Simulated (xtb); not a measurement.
xtb input:

```bash
xtb mol.xyz --gfn 2 --sp --chrg 1 --uhf 0
```
mol.xyz:
```
2

N     -0.00000000    -0.00000000    -0.56338702
O      0.00000000     0.00000000     0.49296364
```

Question: What final total energy does it print?

Answer: -6.29294 Eh (GFN2-xTB).
